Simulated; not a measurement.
C2H10N2Si can be A, `CC(N)[SiH2]N`, or B, `C[SiH](N)CN`.

Computed with an electronic-structure code on PBE0-D4/def2-TZVP structures; ΔE is electronic, products minus reactants. CCSD(T)/CBS adds triple-zeta CCSD(T) − MP2 to the extrapolated MP2 energy (def2 sets, frozen cores). DFT in def2-TZVPP. B3LYP here is the variant with VWN-RPA as its local correlation; programs differ in this. One conformer a species, not always the lowest.

Problem. Which isomer does CCSD(T)/CBS put lower? Give the gap. (An estimate is asked.)

Solution. Computed: B, by 42.7 kJ/mol.

Problem. Give E(B) − E(A) in kJ/mol with CCSD(T)/def2-TZVPP, B2PLYP, CCSD/def2-TZVPP, HF/def2-TZVPP, B3LYP, MP2/def2-TZVPP, PBE0-D4. (Estimate.)

Solution. Computed: CCSD(T)/def2-TZVPP -41.6, B2PLYP -43.9, CCSD/def2-TZVPP -42.0, HF/def2-TZVPP -42.0, B3LYP -44.8, MP2/def2-TZVPP -42.5, PBE0-D4 -45.2. None reverses the order clearly.

Largest T1 diagnostic: 0.010.

Wall-clock times of runs on species here: CCSD(T)/def2-TZVPP single point (2 runs), 12 to 16 min each. They ran on 4 threads of Arm Neoverse V1 or Arm Neoverse V2. Shared hosts; development build.
